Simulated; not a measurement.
Results of a calculation; reference values are marked as such.
Kinetic energies: the exact non-interacting value of the Kohn-Sham orbitals and orbital-free approximations, as 100 (|E| - |E exact|)/|E exact|, negative where the magnitude is too small. Species: Yb+ [Xe] 4f14 6s1; N6+ 1s1. Code: a radial shooting solver on a logarithmic mesh with Libxc functionals. Model: non-relativistic Kohn-Sham, PBE, spin-polarised, spherical densities, point nucleus. Every spin shell is full or empty, so the densities are truly spherical. Functionals are evaluated on that one density, not self-consistently.

functional           Yb+      N6+
exact (hartree)  13391.4  24.4548
Thomas-Fermi       -4.89    -8.33
von Weizsacker    -62.92    0.00
TF + vW/9          -0.77    +2.78
LC94               -0.05    +2.28
Perdew 92          -0.76    +2.81
Pearson            -0.94    -2.30
LKT               +16.70   +62.64
PG1               +13.02   +55.32
DePristo-Kress     -0.26    +2.95
Ernzerhof          -0.54    +6.71

Cost: of two timed runs behind this, the shorter needed 0.07 s of wall time and the longer 0.33 s, on one thread (processor not recorded).
